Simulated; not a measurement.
The gradient vanishes at this geometry of Sn2H2 (point group C2v).

```xyz
4

Sn    -0.8950     0.0000    -1.5603
Sn    -0.8950     0.0000     1.5603
H      0.8950     0.0000    -1.6408
H      0.8950     0.0000     1.6408
```
Charge 0, spin multiplicity 1.

Is this stationary point a minimum or a saddle point for PBE/def2-TZVP with def2 ECPs, restricted? Give the evidence from the Hessian.

First-order saddle, 400i cm⁻¹. Vibrational wavenumbers (cm⁻¹): 400i, 126, 381, 467, 1640, 1660. The lowest imaginary mode moves mainly H4, H3. Stepping along it and relaxing lowers the energy by 31.4 kcal/mol: the atoms rearrange to a network that is three-dimensional, 5 bonds (2 H with 2 neighbours, 2 Sn with 3 neighbours), and the point group is then C2v (minimum). Spin–orbit coupling is left out, which matters for heavy atoms.
